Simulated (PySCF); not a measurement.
Method: core-valence-separated Tamm–Dancoff BHandHLYP/aug-pcX-1 (pcseg-1 on H, def2-SVPD on Si) in PySCF, non-relativistic, gas phase, PBE0-D3(BJ)/def2-SVP geometry. Absolute energies from this functional tend to lie a few eV below measured edges; no shift was applied.

Main lines of an unknown, eV (oscillator strength): C K: 285.1 (0.024), 285.4 (0.017), 285.8 (0.028), 286.1 (0.048), 286.2 (0.056). Listed: the first five lines at most of each edge with a tenth or more of its strongest line's intensity; roots within 0.03 eV on the same or equivalent atoms are summed. Only the lowest roots were sought, and the top ones are left out.

Task: Which candidate gives them?
A. `CC[SiH2][Si@@H]([SiH3])[SiH2]C`
B. `C[SiH2][C@H]([SiH3])[SiH2]C[SiH3]`
C. `CCC[SiH2][SiH]([SiH3])[SiH3]`
D. `CC(C)[Si]([SiH3])([SiH3])[SiH3]`

Result: D. 

- `CC(C)[Si]([SiH3])([SiH3])[SiH3]`: C K: 285.1 (0.024), 285.4 (0.017), 285.8 (0.028), 286.1 (0.048), 286.2 (0.056). First C line listed at 285.1 eV, hole on the sp3 carbon bound to silicon.
- `C[SiH2][C@H]([SiH3])[SiH2]C[SiH3]`: C K: 285.0 (0.009), 285.4 (0.005), 285.6 (0.030), 285.6 (0.019), 285.9 (0.031). First C line listed at 285.0 eV, hole on the sp3 carbon bound to silicon.
- `CCC[SiH2][SiH]([SiH3])[SiH3]`: C K: 285.2 (0.011), 285.3 (0.009), 285.6 (0.022), 285.7 (0.024), 285.9 (0.028). First C line listed at 285.2 eV, hole on the sp3 carbon bound to silicon.
- `CC[SiH2][Si@@H]([SiH3])[SiH2]C`: C K: 285.2 (0.008), 285.4 (0.006), 285.8 (0.026), 285.8 (0.028), 285.9 (0.032). First C line listed at 285.2 eV, hole on the sp3 carbon bound to silicon.

One conformer each; other structures than these candidates weren't tested.

Shape of the structure used: `[CH3:1][CH:2]([CH3:3])[Si:4]([SiH3:5])([SiH3:6])[SiH3:7]`: C1–C2–Si4–Si5 63°.

Cost: 4 timed runs behind this (inputs of 23 atoms) took 72 to 73 s of wall time each, on one thread of Arm Neoverse N1. The hosts were shared with other jobs.
